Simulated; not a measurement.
Reactions of `C[SiH](C)[SiH2]F`.

Isolated molecules relaxed with PBE0-D4/def2-TZVP; ΔE leaves out vibrations. CCSD(T)/CBS adds triple-zeta CCSD(T) − MP2 to the extrapolated MP2 energy (def2 sets, frozen cores). This one scheme is used for every species. DFT in def2-TZVPP. For Ga outer-core shells are correlated without core-valence functions, which leaves a few kJ/mol of doubt a bond. Scalar relativity is left out up to krypton. Each species was taken in one conformer, which may not be the lowest.

| reaction | CCSD(T)/CBS(def2) (kJ/mol) |
| --- | --- |
| `C[SiH](C)[SiH2]F` + `BO` → `BO[SiH](C)C` + `F[SiH3]` | ? |
| `C[SiH](C)[SiH2]F` + `[SiH3]OC1CO1` → `C[SiH](C)O[SiH3]` + `F[SiH2]C1CO1` | -175 |
| `C[SiH](C)[SiH2]F` + `CCCN` → `CCCNC` + `C[SiH2][SiH2]F` | 70 |
| `C[SiH](C)[SiH2]F` + `[NH2][GaH2]` → `C[SiH](C)[NH][GaH2]` + `F[SiH3]` | -74 |
| `C[SiH](C)[SiH2]F` + H₂ → `C[SiH2][SiH2]F` + CH₄ | ? |
| `C[SiH](C)[SiH2]F` + `NC=O` → `NC(=O)[SiH2]F` + `C[SiH2]C` | -1 |
| `C[SiH](C)[SiH2]F` + `[SiH3]P` → `F[SiH2]P[SiH3]` + `C[SiH2]C` | -37 |
| `C[SiH](C)[SiH2]F` + `BC(=C)O` → `BC(=C)O[SiH2]F` + `C[SiH2]C` | -110 |
| `C[SiH](C)[SiH2]F` + `C#N` → `C[SiH](C)C#N` + `F[SiH3]` | -63 |
| `C[SiH](C)[SiH2]F` + HCl → `C[SiH](C)[SiH2]Cl` + H–F | ? |

Q: Fill in the missing values. (An estimate is asked.)

A: The calculation gave: `C[SiH](C)[SiH2]F` + `BO` → `BO[SiH](C)C` + `F[SiH3]`: -106.4 kJ/mol; `C[SiH](C)[SiH2]F` + H₂ → `C[SiH2][SiH2]F` + CH₄: -26.3 kJ/mol; `C[SiH](C)[SiH2]F` + HCl → `C[SiH](C)[SiH2]Cl` + H–F: +22.7 kJ/mol.

Largest T1 diagnostic: 0.016, for `NC=O`.

Wall-clock times of runs on species here (2 to 16 atoms): PBE0-D4/def2-TZVPP single point (26 runs), 0.05 to 15 s each on 2 to 4 threads, plus one NVIDIA H100 GPU for 3 of the runs; PBE0-D4/def2-TZVP vibrational analysis (19 runs), 0.15 s to 6.5 min each on 2 to 4 threads, plus one NVIDIA H100 GPU for one of the runs. They ran on various AMD EPYC, Arm Neoverse and Intel Xeon processors (where recorded). Some hosts and some GPUs were shared, and the program was a development build.
